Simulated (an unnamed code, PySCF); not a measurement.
Al(OH)3(SH2) (AlH5O3S), SMILES S.[OH][Al]([OH])[OH] (of its parts, which are bonded in the computed structure), neutral, multiplicity 1.

Geometry: B3LYP-D3(BJ)/def2-SVP. The structure was generated by enumeration; whether it is a known compound was not checked. One conformer was computed; it need not be the lowest.

Vertical ionisation energy (IE) and electron affinity (EA) in eV. Rows of orbital energies are one-electron estimates. Where ΔSCF, EOM or ADC give a negative EA the extra electron is unbound and the value depends on the basis.

```
level                                                                        IE     EA
------------------------------------------------------------------------  -----  -----
−ε(HOMO), −ε(LUMO), CAM-B3LYP/def2-TZVP (PySCF)                            9.61  -0.93
−ε(HOMO), −ε(LUMO), PBE/def2-TZVP (PySCF)                                  6.48   1.19
ΔSCF, CAM-B3LYP/def2-SVPD (unnamed code), final states of multiplicity 2 and 2  10.66  -0.67
ΔSCF, PBE/def2-SVPD (unnamed code), final states of multiplicity 2 and 2         9.62  -0.38
```

Problem. What vertical singlet–triplet gap does ΔSCF give with CAM-B3LYP/def2-SVPD (unnamed code) and with PBE/def2-SVPD (unnamed code)? (The exact figures need the calculation; the answer reports its results.)

Solution. 6.63 and 5.71 eV (triplet above singlet where positive).
